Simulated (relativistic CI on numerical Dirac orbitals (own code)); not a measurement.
Electric-dipole lines of At6+

Calculated at this level of theory: Dirac-Coulomb-Breit CI, orbitals from a KLI potential per configuration, a model potential for QED, unscaled Slater integrals (own radial code, finite nucleus).

Configurations in the expansion (outside the closed core [Xe] 4f14): 5d10 6s, 5d10 6p, 5d10 6d, 5d9 6s2, 5d10 6f, 5d10 5f, 5d9 6s 5f, 5d10 6g, 5d10 7s, 5d9 6s 6p, 5d10 7p, 5d9 6s 5g, 5d10 7d, 5d10 8s. Double excitations out of closed p, d and f shells are left out; levels of such configurations are missing from the list, as are those of other unlisted configurations, and high levels can miss mixing partners.

| λ vac (nm) | Lower | Upper | A (s⁻¹) | E lower (cm⁻¹) | E upper (cm⁻¹) |
| --- | --- | --- | --- | --- | --- |
| 15.539 | 5d10 6s 2S_1/2 [1] | 5d9 6s 5f 2P°_3/2 [81] | 1.42e+12 | 0 | 643547 |
| 15.544 | 5d10 6s 2S_1/2 [1] | 5d9 6s 5f 2P°_1/2 [80] | 1.42e+12 | 0 | 643343 |
| 25.064 | 5d10 6s 2S_1/2 [1] | 5d9 6s 6p 2P°_3/2 [29] | 2.27e+10 | 0 | 398977 |
| 40.343 | 5d10 5f 2F°_5/2 [6] | 5d10 6g 2G_7/2 [65] | 7.81e+09 | 287368 | 535246 |
| 40.450 | 5d10 5f 2F°_7/2 [7] | 5d10 6g 2G_9/2 [64] | 8.42e+09 | 287955 | 535175 |
| 53.119 | 5d10 6p 2P°_1/2 [2] | 5d10 6d 2D_3/2 [8] | 1.56e+10 | 104115 | 292372 |
| 57.191 | 5d9 6s2 2D_3/2 [5] | 5d9 6s 6p 2D°_3/2 [35] | 2.05e+10 | 262492 | 437345 |
| 57.197 | 5d9 6s2 2D_5/2 [4] | 5d9 6s 6p 2D°_5/2 [32] | 1.84e+10 | 230817 | 405653 |
| 58.674 | 5d9 6s2 2D_5/2 [4] | 5d9 6s 6p 2F°_7/2 [31] | 1.04e+10 | 230817 | 401250 |
| 59.415 | 5d9 6s2 2D_3/2 [5] | 5d9 6s 6p 2F°_5/2 [34] | 1.65e+10 | 262492 | 430799 |
| 59.467 | 5d9 6s2 2D_5/2 [4] | 5d9 6s 6p 2P°_3/2 [29] | 1.12e+10 | 230817 | 398977 |
| 60.633 | 5d9 6s2 2D_3/2 [5] | 5d9 6s 6p 2P°_1/2 [33] | 1.67e+10 | 262492 | 427418 |
| 61.135 | 5d9 6s2 2D_5/2 [4] | 5d9 6s 6p 2F°_7/2 [27] | 7.25e+09 | 230817 | 394391 |
| 66.239 | 5d10 6p 2P°_3/2 [3] | 5d10 6d 2D_5/2 [9] | 1.22e+10 | 146918 | 297886 |
| 67.063 | 5d10 6d 2D_3/2 [8] | 5d10 6f 2F°_5/2 [36] | 8.99e+09 | 292372 | 441485 |
| 68.065 | 5d10 6s 2S_1/2 [1] | 5d10 6p 2P°_3/2 [3] | 5.16e+09 | 0 | 146918 |
| 69.399 | 5d10 6d 2D_5/2 [9] | 5d10 6f 2F°_7/2 [37] | 1.01e+10 | 297886 | 441981 |
| 117.26 | 5d10 6d 2D_5/2 [9] | 5d10 7p 2P°_3/2 [25] | 2.31e+09 | 297886 | 383164 |
| 149.84 | 5d10 7p 2P°_3/2 [25] | 5d10 7d 2D_5/2 [39] | 2.69e+09 | 383164 | 449903 |
| 176.98 | 5d10 7s 2S_1/2 [13] | 5d10 7p 2P°_3/2 [25] | 1.18e+09 | 326661 | 383164 |

Terms are leading LS components. Brackets give the number of a level in order of energy, since labels repeat. The list gives strong lines, with weight on those to low levels, without lines whose two gauges differ by over a factor of 2.5, among the lowest 81 of 121 levels, so that lines to higher ones, which can be the strongest, are missing. Levels whose partners in the same complex of configurations lie outside the list can be far off, and so can their lines. Rates are taken at the computed energies, electric ones in the length gauge.

At this charge configurations can still be misplaced by up to about 7 % of their energy. Levels and lines within the n = 5 or 6 shells can be off by up to 10 % or somewhat more, and those that change n by about 2 %, since core polarisation is missing. Levels that differ in their count of f electrons can be misplaced by several ten thousand cm⁻¹, since the correlation energy of f electrons is missing or only estimated; rates across such gaps can be off by orders of magnitude.

LS names give the leading component of a level, which can be under half, so a name can repeat, a term be missing and a line seem to break the LS rules.

The run behind this took 1.5 s on one thread of Intel Xeon Platinum 8488C (Sapphire Rapids). The host was shared, so the time is rough.
